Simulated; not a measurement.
Born–Oppenheimer molecular dynamics of C3H8BClFN (15 atoms, charge 0, multiplicity 1). It starts from a relaxed structure.

Computed with RKS PBE0-D4/STO-3G.

* ensemble: NVT, Nosé–Hoover chain
* time step: 0.5 fs
* steps asked: 313
* set temperature: 1000 K
* thermostat: time constant 50 fs, chain length 5
* seed: 712256

First frame:

```xyz
15
Properties=species:S:1:pos:R:3
C -0.548 -1.795 -0.298
N 0.744 -1.031 -0.400
C 0.467 0.354 -0.963
F -0.147 0.289 -2.231
B -0.389 1.201 0.105
C 0.032 1.178 1.609
Cl 0.909 2.752 1.067
H -0.324 -2.833 -0.011
H -1.134 -1.806 -1.236
H -1.169 -1.342 0.490
H 1.289 -1.525 -1.160
H 1.481 0.813 -1.083
H -1.363 1.770 -0.209
H -0.672 1.457 2.407
H 0.804 0.469 1.941
```

Problem. What does the run give?

Solution. The run went to its last step.

```
steps done                                               : 313
time covered                                             : 156.5 fs
mean temperature over the second half                    : 831 K
spread of the potential energy over the second half      : 23.8 meV per atom
mean potential energy of the second half above the start : 95.9 meV per atom
```

The conserved energy stayed within 1.2 meV per atom of its start (net change 0.57 meV per atom), so the integration is sound. The mean temperature of the second half is 17 % below the set value. A run of 0.16 ps of so small a system gives no equilibrium averages. Limits of this set-up: minimal basis.

Problem. What happens to the structure?

Solution. No bond is clearly made or broken; grazing contacts change: B5–Cl7 2.24 → 2.44 Å. Pairs count as bonded within 1.25 times the sum of covalent radii (0.12 Å more for H–H). Another seed would give other details.

Problem. How do temperature and energy run in time?

Solution. 
```tsv
time (fs)	T (K)	potential energy less start (eV)	conserved less start (meV/atom)
0	1000	0.000	0.00
7.5	294	1.199	0.57
15	555	0.785	0.30
22.5	360	1.162	0.51
30	729	0.609	0.16
37.5	452	1.157	0.56
45	524	1.150	0.40
52.5	640	1.057	0.53
60	591	1.238	0.25
67.5	759	1.022	0.47
75	533	1.486	0.60
82.5	777	1.145	0.55
90	641	1.436	0.50
97.5	1017	0.878	0.21
105	695	1.508	0.81
112.5	765	1.489	0.67
120	858	1.408	0.56
127.5	1154	1.016	0.28
135	783	1.727	0.95
142.5	631	2.078	0.76
150	956	1.616	0.87
```

Run time: 18 min on 1 thread of Arm Neoverse V2 (shared host), peak memory 0.13 GiB.
